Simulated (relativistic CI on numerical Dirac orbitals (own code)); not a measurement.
Method of calculation: Dirac-Coulomb-Breit CI, orbitals from a KLI potential per configuration, QED by a radiative potential, unscaled Slater integrals (own radial code, finite nucleus).

The strongest absorption lines from the ground level of an ion, among the configurations computed and to levels below about 406 eV (vacuum wavelength in nm, gf): 5.4445 (5.3), 5.4887 (2.3), 5.5413 (2.8), 5.8554 (3.4), 7.2036 (6.8), 7.4223 (2), 8.4288 (3.3), 8.6430 (2).

Task: Which ion is it?
A. Md XXXIII
B. Bk XXIX
C. Bk XXVII
D. Bk XXXI

Result: B. Bk XXIX has 69 electrons and the ground level 5s²5p⁶5d ²D3/2; the strongest line goes to 5s²5p⁶5f ²F°5/2. The pattern of lines fixes the number of electrons, and along that sequence the line energies rise steadily with the charge (about as its square where n changes within one kind of shell, about linearly where n is kept but much faster in heavy ions where fine structure, which grows about as Z⁴, sets the gap, and irregularly where shells cross), which fixes Z. Configurations outside the model, such as inner-shell arrays, can give stronger lines. At this charge energies of transitions that change n are usually good to better than 1 %, and those within a shell (Δn = 0) to a few per cent.

LS names give the leading component of a level, which can be under half, so a name can repeat, a term be missing and a line seem to break the LS rules.

Time and hardware: the calculation behind this took 2 s of wall time on one thread of Arm Neoverse V2. The host was shared with other jobs.
